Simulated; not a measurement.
A geometry optimisation of C8H20O4W with PBE-D3(BJ)/def2-SVP

The starting geometry of this gas-phase triplet was optimised with GFN2-xTB.

```tsv
atom	x (Å)	y (Å)	z (Å)
C	-0.7757	2.0941	0.5073
C	-0.0462	2.3942	1.8060
C	2.6794	1.5307	-0.6839
C	2.8066	1.0424	-2.1452
C	-0.9066	-0.0495	-0.5487
C	0.6638	-1.7066	1.2670
C	-2.7103	-1.3684	0.3170
C	-3.3426	-2.7095	-0.0105
O	-1.2278	0.7347	0.5052
O	1.8727	0.7164	0.0745
O	-0.2882	0.3665	-1.5545
O	-1.7349	-1.1032	-0.6961
W	1.2096	-0.8810	-0.7465
H	-1.6732	2.7171	0.4086
H	-0.1289	2.2620	-0.3607
H	0.2295	3.4448	1.8343
H	0.8524	1.7835	1.8654
H	-0.6879	2.1704	2.6540
H	3.6858	1.5829	-0.2281
H	2.2687	2.5614	-0.6832
H	3.3296	1.7906	-2.7416
H	1.8048	0.8998	-2.5890
H	3.3844	0.1087	-2.1875
H	2.6465	-1.7383	-0.5204
H	0.5626	-2.0541	-1.7914
H	0.0160	-2.5866	1.2059
H	0.1367	-0.9384	1.8430
H	1.5340	-1.9990	1.8651
H	-3.4563	-0.5639	0.3133
H	-2.2266	-1.3936	1.2978
H	-4.0839	-2.9611	0.7424
H	-2.5748	-3.4772	-0.0341
H	-3.8193	-2.6696	-0.9853
```

Task: Predict what it relaxes into with PBE-D3(BJ)/def2-SVP.

Result: A bond breaks, giving a structure with H26 bridging W13 and C6, given below by its coordinates. Distances that change by over a tenth: C4–W13 (2.86 → 3.73 Å), W13–H26 (2.85 → 2.45 Å). Contacts that open: C5–W13 (2.28 → 3.52 Å).

The energy falls by 2.22 eV over 38 steps:

| step | E − E(last) (eV) |
| --- | --- |
| 1 | 2.224 |
| 5 | 0.527 |
| 9 | 0.309 |
| 13 | 0.141 |
| 17 | 0.048 |
| 22 | 0.013 |
| 26 | 0.008 |
| 30 | 0.003 |
| 34 | 0.001 |
| 38 | 0.000 |

Final geometry (Å):

```xyz
33

C    -0.8877    1.7012    0.5123
C    -0.2367    1.6836    1.8820
C     2.9473    1.7925   -1.1573
C     3.3302    1.7513   -2.6295
C    -1.4964   -0.5632    0.0477
C     2.0448   -1.8215    1.4217
C    -3.8343   -1.0664    0.3451
C    -4.7093   -2.2950    0.2195
O    -1.9034    0.6597    0.3999
O     1.8711    0.8980   -0.8640
O    -0.3464   -0.8862   -0.2373
O    -2.4790   -1.4615    0.0143
W     1.9507   -0.9882   -0.5051
H    -1.4516    2.6371    0.3361
H    -0.1292    1.5598   -0.2847
H     0.4878    2.5194    1.9529
H     0.3276    0.7436    2.0421
H    -0.9836    1.7997    2.6925
H     3.8282    1.5533   -0.5208
H     2.6022    2.8136   -0.8740
H     4.1279    2.4905   -2.8493
H     2.4545    1.9815   -3.2696
H     3.7048    0.7429   -2.8996
H     3.6627   -1.1103   -0.7036
H     1.7527   -2.1340   -1.7995
H     2.0127   -2.8820    1.0424
H     1.1726   -1.6846    2.0996
H     2.9905   -1.7053    1.9917
H    -4.1501   -0.2565   -0.3453
H    -3.8449   -0.6489    1.3737
H    -5.7578   -2.0344    0.4646
H    -4.3765   -3.0919    0.9132
H    -4.6817   -2.6977   -0.8119
```

The end wasn't checked by frequencies. Open shells are spin-unrestricted. The triplet needn't be the ground state. Atoms past krypton carry core potentials, without spin–orbit terms. Run with an electronic-structure code, 4.1 min on 8 threads of Intel(R) Xeon(R) Platinum 8375C CPU @ 2.90GHz (Ice Lake), on a shared host.
